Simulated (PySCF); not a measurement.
CH7B3.
Bonds: B1–C2, C2–B3, C2–B4. Hydrogens: H5, H6 on B1; H7 on C2; H8, H9 on B3; H10, H11 on B4.

Computed with PySCF at CAM-B3LYP/def2-SVPD, non-relativistic, on one gas-phase PBE0-D3(BJ)/def2-SVP geometry that isn't relaxed in the solvent. The solvent is an IEF-PCM continuum (van der Waals radii × 1.2), and excitations are vertical TDDFT with non-equilibrium linear response and a frozen core. Specific hydrogen bonds and non-electrostatic terms are outside this model.

Gas-phase singlets (H = HOMO, L = LUMO):

```tsv
state	E (eV)	λ (nm)	f	leading configurations
S1	5.599	221	0.000	H→L 36%, H-1→L+1 33%
S2	6.060	205	0.019	H-1→L 30%, H→L+1 30%
S3	6.062	205	0.019	H-1→L+1 30%, H→L 30%
S4	6.375	194	0.002	H-3→L 26%, H-4→L+1 24%
S5	6.485	191	0.007	H-3→L 33%, H→L+1 18%
```

Task: How does the list change in benzene (ε = 2.271)?

Result: 
```json
{"state": "S1", "E (eV)": "5.604", "λ (nm)": "221", "f": "0.000", "leading configurations": "H→L 37%, H-1→L+1 33%", "change by rank (eV)": "+0.005"}
{"state": "S2", "E (eV)": "6.044", "λ (nm)": "205", "f": "0.028", "leading configurations": "H-1→L 32%, H→L+1 31%", "change by rank (eV)": "-0.016"}
{"state": "S3", "E (eV)": "6.045", "λ (nm)": "205", "f": "0.029", "leading configurations": "H-1→L+1 32%, H→L 32%", "change by rank (eV)": "-0.017"}
{"state": "S4", "E (eV)": "6.380", "λ (nm)": "194", "f": "0.003", "leading configurations": "H-3→L 25%, H-4→L+1 24%", "change by rank (eV)": "+0.005"}
{"state": "S5", "E (eV)": "6.468", "λ (nm)": "192", "f": "0.049", "leading configurations": "H-2→L 28%, H-3→L 20%", "change by rank (eV)": "-0.017"}
```

Task: How do the frontier levels move from gas to benzene?

Result: 
```json
{"orbital": "LUMO+2", "gas (eV)": "1.25", "solvent (eV)": "1.32", "change (eV)": "+0.07"}
{"orbital": "LUMO+1", "gas (eV)": "-0.74", "solvent (eV)": "-0.65", "change (eV)": "+0.09"}
{"orbital": "LUMO", "gas (eV)": "-0.76", "solvent (eV)": "-0.67", "change (eV)": "+0.09"}
{"orbital": "HOMO", "gas (eV)": "-10.57", "solvent (eV)": "-10.50", "change (eV)": "+0.07"}
{"orbital": "HOMO-1", "gas (eV)": "-10.58", "solvent (eV)": "-10.51", "change (eV)": "+0.07"}
{"orbital": "HOMO-2", "gas (eV)": "-11.11", "solvent (eV)": "-11.03", "change (eV)": "+0.08"}
{"orbital": "HOMO-3", "gas (eV)": "-11.52", "solvent (eV)": "-11.44", "change (eV)": "+0.08"}
```

The HOMO–LUMO gap goes from 9.81 to 9.83 eV.

Of two timed runs behind this (TDDFT CAM-B3LYP/def2-SVPD; inputs of 11 atoms), the shorter took 8.5 s of wall time and the longer 62 s, on one thread of Arm Neoverse V2. The hosts were shared with other jobs.
